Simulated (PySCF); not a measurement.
## NQR parameters of W(CO)6 ([O+]#[C-]->[W](<-[C-]#[O+])(<-[C-]#[O+])(<-[C-]#[O+])(<-[C-]#[O+])<-[C-]#[O+], C6O6W)

Geometry:
```
atom   x (Å)   y (Å)   z (Å)
  W1   0.001   0.000   0.000
  C2  -0.010  -0.003   2.010
  O3  -0.018  -0.005   3.147
  C4   0.010   0.004  -2.011
  O5   0.016   0.008  -3.147
  C6   2.011   0.008   0.006
  O7   3.148   0.014   0.008
  C8  -2.010  -0.009  -0.008
  O9  -3.147  -0.015  -0.012
 C10  -0.010   2.010   0.003
 O11  -0.017   3.147   0.006
 C12   0.011  -2.010  -0.001
 O13   0.016  -3.147   0.000
```

Calculated values (PySCF integrals, density fitting): field gradients with picture change, PBE0/x2c-SVPall-2c (x2c-SVPall-2c with s functions decontracted on W), spin–orbit X2C-1e with SNSO screening, IEF-PCM water, finite nuclei, GFN2-xTB geometry. The geometry comes from tight binding, so the shape of the complex may be an artefact.

Quadrupole moments (barn): 17O -0.02558.

Question: Give Vzz, the asymmetry η and eQq/h.

Answer: 
| nucleus | atoms | Vzz (au) | η | eQq/h (MHz) |
| --- | --- | --- | --- | --- |
| 17O | O3/O5/O7/O9/O11/O13 | -0.130 | 0.00 | 0.78 |

Question: What do the heavy atoms' gradients become without picture change?

Answer: 
| atoms | with picture change | without |
| --- | --- | --- |
| W1 | -0.163 | -0.156 |

Vzz in au. Without picture change the untransformed operator acts on decoupled orbitals, whose amplitude near the nucleus is too large, though p and d parts of opposite sign can make the total fall.

The PySCF run behind this (13 atoms in its input) needed 12 min of wall time on one thread of Arm Neoverse V2, with a peak memory of 2.2 GiB. The host was shared, so the time is rough.
